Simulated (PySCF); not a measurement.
The aim was a calculation of H9NSi3, charge -1, doublet, at the geometry of the source list (a state made from the parent by changing its charge; the spin is typed, not shown lowest) (in this run its highest filled SCF level lies above zero, so its values depend strongly on the basis, on diffuse functions most of all) with MP2/STO-3G (PySCF).

PySCF was given this input:
```python
from pyscf import gto, scf, mp

mol = gto.Mole()
mol.atom = '''
    Si    0.29050000    1.65010000    0.46560000
    N     0.02740000    0.03590000   -0.14180000
    Si   -1.60230000   -0.50860000   -0.44500000
    Si    1.31580000   -1.13630000   -0.04120000
    H    -0.67150000    2.52910000   -0.19530000
    H     0.09980000    1.69860000    1.91870000
    H     1.66110000    2.02730000    0.12760000
    H    -2.34510000    0.62040000   -1.00050000
    H    -1.52560000   -1.60700000   -1.40550000
    H    -2.23820000   -0.96780000    0.79390000
    H     1.36620000   -1.74340000    1.29260000
    H     1.05450000   -2.16190000   -1.04860000
    H     2.56750000   -0.43640000   -0.32050000
'''
mol.basis = 'sto-3g'
mol.charge = -1
mol.spin = 1
mol.verbose = 4
mol.build()

mf = scf.UHF(mol)
mf.max_cycles = 200
mf.conv_tol = 1e-2
mf.kernel()

pt = mp.MP2(mf)
pt.kernel()
print('E(MP2) = %.10f' % pt.e_tot)
```

What the program printed (banner, timings and long lists left out):

```
PySCF version 2.14.0

[INPUT] verbose = 4
[INPUT] num. atoms = 13
[INPUT] num. electrons = 59
[INPUT] charge = -1
[INPUT] spin (= nelec alpha-beta = 2S) = 1
[INPUT] symmetry False subgroup None
[INPUT] Mole.unit = angstrom
[INPUT] Symbol           X                Y                Z      unit          X                Y                Z       unit  Magmom
[INPUT]  1 Si     0.290500000000   1.650100000000   0.465600000000 AA    0.548965439186   3.118237078145   0.879856483597 Bohr   0.0
[INPUT]  2 N      0.027400000000   0.035900000000  -0.141800000000 AA    0.051778495813   0.067841167872  -0.267963164463 Bohr   0.0
[INPUT]  3 Si    -1.602300000000  -0.508600000000  -0.445000000000 AA   -3.027908169391  -0.961114706954  -0.840928125431 Bohr   0.0
[INPUT]  4 Si     1.315800000000  -1.136300000000  -0.041200000000 AA    2.486501634703  -2.147295795343  -0.077856716332 Bohr   0.0
[INPUT]  5 H     -0.671500000000   2.529100000000  -0.195300000000 AA   -1.268951092645   4.779306341637  -0.369063512128 Bohr   0.0
[INPUT]  6 H      0.099800000000   1.698600000000   1.918700000000 AA    0.188594667232   3.209888795186   3.625817515203 Bohr   0.0
[INPUT]  7 H      1.661100000000   2.027300000000   0.127600000000 AA    3.139024065515   3.831041772331   0.241129053495 Bohr   0.0
[INPUT]  8 H     -2.345100000000   0.620400000000  -1.000500000000 AA   -4.431596734718   1.172386087680  -1.890670987627 Bohr   0.0
[INPUT]  9 H     -1.525600000000  -1.607000000000  -1.405500000000 AA   -2.882966175636  -3.036789882176  -2.656010068076 Bohr   0.0
[INPUT] 10 H     -2.238200000000  -0.967800000000   0.793900000000 AA   -4.229585012002  -1.828876943354   1.500253570292 Bohr   0.0
[INPUT] 11 H      1.366200000000  -1.743400000000   1.292600000000 AA    2.581743831381  -3.294548525567   2.442659988613 Bohr   0.0
[INPUT] 12 H      1.054500000000  -2.161900000000  -1.048600000000 AA    1.992716198354  -4.085398908697  -1.981566814219 Bohr   0.0
[INPUT] 13 H      2.567500000000  -0.436400000000  -0.320500000000 AA    4.851871824821  -0.824676480760  -0.605657222923 Bohr   0.0

nuclear repulsion = 293.08087405828
number of shells = 27
number of NR pGTOs = 123
number of NR cGTOs = 41
basis = sto-3g
ecp = {}

******** <class 'pyscf.scf.uhf.UHF'> ********
method = UHF
initial guess = minao
damping factor = 0
level_shift factor = 0
DIIS = <class 'pyscf.scf.diis.CDIIS'>
diis_start_cycle = 1
diis_space = 8
diis_damp = 0
SCF conv_tol = 0.01
SCF conv_tol_grad = None
SCF max_cycles = 50
direct_scf = True
direct_scf_tol = 1e-13
number electrons alpha = 30  beta = 29
<class 'pyscf.scf.uhf.UHF'> does not have attributes  max_cycles
Set gradient conv threshold to 0.1
init E= -915.305526487323

cycle= 1 E= -915.290512941282  delta_E= 0.015  |g|= 0.448  |ddm|= 3.57
cycle= 2 E= -915.408431966432  delta_E= -0.118  |g|= 0.218  |ddm|= 0.985
cycle= 3 E= -915.441289696006  delta_E= -0.0329  |g|= 0.0274  |ddm|= 0.388
cycle= 4 E= -915.442924860665  delta_E= -0.00164  |g|= 0.0097  |ddm|= 0.183
Extra cycle  E= -915.443184679739  delta_E= -0.00026  |g|= 0.00651  |ddm|= 0.0722
converged SCF energy = -915.443184679739  <S^2> = 0.75407816  2S+1 = 2.004074

******** <class 'pyscf.mp.ump2.UMP2'> ********
nocc = (np.int64(30), np.int64(29)), nmo = (41, 41)
E(UMP2) = -915.621039080904  E_corr = -0.177854401164193
E(SCS-UMP2) = -915.637336249737  E_corr = -0.194151569997694
E_corr(same-spin) = -0.0222388977684664
E_corr(oppo-spin) = -0.155615503395727
E(MP2) = -915.6210390809
```

Why isn't this the intended calculation, and what should change?

mf.max_cycles is no attribute (max_cycle is), and conv_tol is loose. The run ends without an error, but with the wrong result: -915.62104 Eh against -915.62078 Eh for the correct input (-0.162 kcal/mol). Signs: <S^2> 0.75 in place of 0.76; MP2 correlation energy -0.1779 Eh in place of -0.1774 Eh. Mend: drop both lines.
```diff
 mf = scf.UHF(mol)
-mf.max_cycles = 200
-mf.conv_tol = 1e-2
 mf.kernel()
```
